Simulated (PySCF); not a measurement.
Bonds: B1-N2, B1-C6, B1-C10, B1-C14. N2 carries H3, H4, H5; C6 carries H7, H8, H9; C10 carries H11, H12, H13; C14 carries H15, H16, H17.

Geometry: PBE0-D3(BJ)/def2-SVP; GIAO shifts from PySCF, gas phase, non-relativistic, averaged over equivalent atoms.

At PBE0/pcSseg-1 (145 basis functions, 54 s wall time on 1 thread of an Intel Xeon, shared host):
```csv
atoms,δ (ppm)
B1,-12.0
N2,66.1
H3/H4/H5,2.04
H7/H8/H9/H11/H12/H13/H15/H16/H17,-0.29
C6/C10/C14,10.7
```

References, each an isolated molecule treated in the same way: BF3·OEt2 for ¹¹B (σref 100.73); ¹⁵N (σref 265.67) vs NH3; ¹H (σref 31.27) and ¹³C (σref 184.41) vs TMS.

Estimate the result of repeating the calculation with KT2/pcSseg-1.

Answers


```json
{"atoms": "B1", "δ at KT2/pcSseg-1": "-11.3", "change": "+0.7"}
{"atoms": "N2", "δ at KT2/pcSseg-1": "68.1", "change": "+2.0"}
{"atoms": "H3/H4/H5", "δ at KT2/pcSseg-1": "2.03", "change": "-0.01"}
{"atoms": "H7/H8/H9/H11/H12/H13/H15/H16/H17", "δ at KT2/pcSseg-1": "-0.30", "change": "-0.01"}
{"atoms": "C6/C10/C14", "δ at KT2/pcSseg-1": "9.9", "change": "-0.8"}
```

δ = σ(ref) − σ, references computed at the same level: BF3·OEt2 for ¹¹B (99.90 ppm); ¹⁵N (264.30 ppm) vs NH3; TMS for ¹H (31.18 ppm), ¹³C (183.22 ppm).

The largest change is at N2 (nitrogen bonded to B, 3 H). Cost: 145 basis functions, 59 s wall time on 1 thread of an Intel Xeon, shared host.

A carbon bonded to boron is broadened by the quadrupolar boron nucleus and is often missing from a measured spectrum. Experimental scales use liquid or dissolved standards, which lie at an offset from isolated NH3 (liquid NH3: subtract about 20 ppm).
